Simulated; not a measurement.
Reaction (redistribution): `CC[SiH](N)F` + `[CH3][Mo](=[NH])(=[NH])[Cl]` → `CC[SiH](C)F` + `[NH]=[Mo](=[NH])([NH2])[Cl]`

Program: an electronic-structure code. Geometries: PBE0-D4/def2-TZVP. ΔE: electronic, gas phase. CCSD(T)/CBS adds triple-zeta CCSD(T) − MP2 to the extrapolated MP2 energy (def2 sets, frozen cores). Functionals use def2-TZVPP. B3LYP here is the variant with VWN-RPA as its local correlation; programs differ in this. HSE06 is defined as in plane-wave codes. def2 core potentials past Kr. For Mo outer-core shells are correlated without core-valence functions, which leaves a few kJ/mol of doubt a bond. Each species was taken in one conformer, which may not be the lowest.

`CC[SiH](N)F`:

```xyz
13

C     1.148    0.550    1.470
C     0.110    0.757    0.370
Si   -0.195   -0.752   -0.671
N    -1.456   -0.459   -1.775
F    -0.504   -1.962    0.346
H     0.845   -0.244    2.157
H     1.297    1.459    2.058
H     2.119    0.267    1.055
H     0.412    1.569   -0.301
H    -0.847    1.068    0.807
H     0.986   -1.198   -1.451
H    -2.304    0.008   -1.499
H    -1.611   -1.065   -2.564
```

`[CH3][Mo](=[NH])(=[NH])[Cl]`:

Z-matrix (Å, degrees):
```
C
Mo 1 2.101
H 1 1.094 2 107.5
H 1 1.090 2 113.1 3 120.7
H 1 1.094 2 107.5 3 -118.7
N 2 1.718 1 103.6 3 -178.3
N 2 1.718 1 103.6 3 -62.9
Cl 2 2.283 1 113.2 3 59.4
H 6 1.012 2 153.0 1 122.2
H 7 1.012 2 153.0 1 -122.2
```

`CC[SiH](C)F`:

Z-matrix (Å, degrees):
```
C
C 1 1.527
H 1 1.093 2 111.3
H 1 1.093 2 111.6 3 120.1
H 1 1.093 2 111.6 3 -119.9
Si 2 1.864 1 114.4 3 58.5
H 2 1.096 1 110.4 3 -63.1
H 2 1.097 1 110.6 3 -179.6
F 6 1.610 2 108.0 1 -61.1
C 6 1.858 2 113.1 1 58.2
H 6 1.489 2 110.3 1 -177.3
H 10 1.093 6 111.3 2 -58.6
H 10 1.094 6 110.5 2 61.5
H 10 1.092 6 110.8 2 -178.9
```

`[NH]=[Mo](=[NH])([NH2])[Cl]`:

Z-matrix (Å, degrees):
```
Mo
N 1 1.723
N 1 1.927 2 107.2
N 1 1.723 2 112.1 3 117.5
Cl 1 2.293 2 108.7 3 -122.3
H 2 1.011 1 154.5 3 -124.8
H 3 1.009 1 122.9 2 -19.7
H 3 1.009 1 122.9 2 140.3
H 4 1.011 1 154.5 2 7.3
```

Is it downhill or uphill in electronic energy at CCSD(T)/CBS, and by how much? (An estimate is asked.)

The program gave: Downhill: ΔE = -4.5 kJ/mol.

What do these levels give: PBE-D4, revPBE-D4, B3LYP-D4, HSE06-D4, BLYP, B3LYP, r2SCANh, RPA@PBE/def2-TZVPP, CCSD/def2-SVP, MP2/def2-TZVPP, SCS-MP2/def2-TZVPP, HF/def2-QZVPP? (Estimate.)

The program gave: PBE-D4 -17.1, revPBE-D4 -18.2, B3LYP-D4 -11.9, HSE06-D4 -11.9, BLYP -14.4, B3LYP -10.5, r2SCANh -11.1, RPA@PBE/def2-TZVPP -7.7, CCSD/def2-SVP -12.3, MP2/def2-TZVPP -4.6, SCS-MP2/def2-TZVPP -3.5, HF/def2-QZVPP 1.5 kJ/mol.

Largest T1 diagnostic among the species: 0.021, so the coupled-cluster value is less sure than usual.

Leaving LDA and LC-ωPBE aside and taking each functional with its dispersion term where it has one, the values, not all of them listed here, spread over 12.4 kJ/mol, from revPBE-D4 to BHLYP-D4. At CCSD(T), def2-SVP lies −12.1 kJ/mol from the extrapolated value and def2-TZVPP −0.7 kJ/mol. From BLYP to BHLYP (50 % exact exchange), in def2-TZVPP and without D4, ΔE moves by +9.4 kJ/mol.

Wall times of runs on species here (9 to 14 atoms): revPBE-D4/def2-TZVPP single point (4 runs), 0.9 to 2.2 s each; PBE-D4/def2-TZVPP single point (4 runs), 1.1 to 2.7 s each; BHLYP-D4/def2-TZVPP single point (4 runs), 1.2 to 3.4 s each; CCSD(T)/def2-SVP single point (4 runs), 2.4 to 8.5 s each; PBE0-D4/def2-TZVP relaxation (4 runs), 8 to 30 s each; CCSD(T)/def2-TZVPP single point (4 runs), 75 s to 4.3 min each. They ran on 4 threads of various AMD EPYC, Arm Neoverse and Intel Xeon processors (where recorded). Some hosts were shared, so the times are rough. The program was a development build.
